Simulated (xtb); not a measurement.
H4Al2Br4N2, singlet, at a GFN2-xTB geometry (such geometries of metal compounds can be far from the true shape).

xtb was given this input:
```
$ xtb mol.xyz --gfn 1 --json

# file mol.xyz
12

Al     1.39388272    -0.03933318    -0.06067796
Al    -1.39334171     0.03951266     0.07194146
N      0.03942794     1.40161645    -0.00465320
H      0.01825740     2.02303642    -0.81903963
H      0.09563557     2.02841599     0.80399711
Br     2.51534429    -0.03656274     1.88518631
Br     2.28472899    -0.09935399    -2.12116057
N     -0.03755230    -1.40099420     0.04370314
H     -0.09356366    -2.04801947    -0.74879749
H     -0.01506056    -2.00168501     0.87353261
Br    -2.32318790     0.10031112     2.11540937
Br    -2.47761199     0.03536455    -1.89456277
```

Task: What Mulliken partial charges in atom order does GFN1-xTB run with xtb 6.7.1 give?

Result: Al1 0.35, Al2 0.35, N3 -0.52, H4 0.20, H5 0.20, Br6 -0.11, Br7 -0.11, N8 -0.52, H9 0.20, H10 0.20, Br11 -0.11, Br12 -0.11

Task: Give the dipole moment at the level GFN1-xTB.

Result: 0.10 D

Task: Estimate the total energy that GFN1-xTB returns for this input.

Result: -27.0526 Eh
